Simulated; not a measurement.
Saddle point of C2H4FI, singlet (C₂H₄FI (CC(F)I) → C₂H₃F (C=CF) + HI; bonds formed: I1–H8; bonds broken: I1–C2, C5–H8), PBE0-D4/def2-TZVP structure:

I1  (-2.642, 0.449, -0.046)
C2  (0.264, -0.756, -0.304)
H3  (-0.045, -0.958, -1.325)
F4  (0.255, -1.793, 0.460)
C5  (0.607, 0.499, 0.208)
H6  (0.997, 1.194, -0.532)
H7  (1.097, 0.496, 1.177)
H8  (-0.533, 0.870, 0.360)
(Å)

Energies are electronic, without zero-point energy. Barriers and step energies count from the start structure reached by relaxing down the imaginary mode; all methods use the PBE0-D4 structures, on which another method's saddle can fall below an end. Program: an electronic-structure code. Basis: def2-TZVPP, with def2-QZVPP for the basis limit. Cores are frozen in the correlated methods. Filled d shells of the heavier atoms are correlated. Core potentials replace the inner electrons of the atoms past krypton. The def2 sets are not built for correlating such inner shells, so the correlated values are less sure here. B3LYP uses VWN-RPA correlation. Extrapolation: Hartree–Fock as exp(−7.88 √X), correlation as X^−2.97.

| method | barrier (eV) | step energy (eV) |
| --- | --- | --- |
| SPW92 | 1.867 | 1.144 |
| PBE-D4 | 1.865 | 0.963 |
| BLYP-D4 | ? | 0.796 |
| r2SCAN-D4 | 1.975 | 0.997 |
| B97M-V | 2.069 | 0.916 |
| PBE0-D4 | 2.142 | 1.034 |
| B3LYP-D4 | ? | 0.866 |
| r2SCAN0-D4 | 2.181 | 1.043 |
| BHLYP-D4 | 2.303 | 0.943 |
| CAM-B3LYP-D4 | 2.256 | 0.900 |
| wB97X-V | 2.415 | 1.021 |
| wB97M-V | 2.321 | 0.944 |
| B2PLYP | 2.187 | 0.887 |
| PBE-QIDH | 2.391 | 1.083 |
| RPA on PBE | ? | 0.916 |
| HF | 2.362 | 0.754 |
| MP2 | 2.554 | 1.032 |
| CCSD | 2.524 | 0.901 |
| CCSD(T) | 2.416 | 0.915 |

Question: Fill in the withheld barriers. (Judge from chemistry; the value comes from the calculation.)

Answer: Computed: B3LYP-D4 2.033; RPA on PBE 2.280; BLYP-D4 1.798 eV. Each is the energy of the saddle less that of the start structure, by the same method.

For comparison, the barrier by CCSD(T) at an estimated basis limit (MP2 extrapolated from triple and quadruple zeta, plus CCSD(T) − MP2 in triple zeta) is 2.403 eV.

The T1 diagnostic stays at or below 0.029. The T1 diagnostic is large here, which may signal multireference character or strong orbital relaxation, so CCSD(T) is less sure.

For scale, one of the runs: CCSD(T)/def2-TZVPP, 199 basis functions (an equivalent command: `dft run in.yaml --threads 4`). The run took 99 s on 4 CPU threads (shared host), with 2.9 GiB of host memory at its peak.
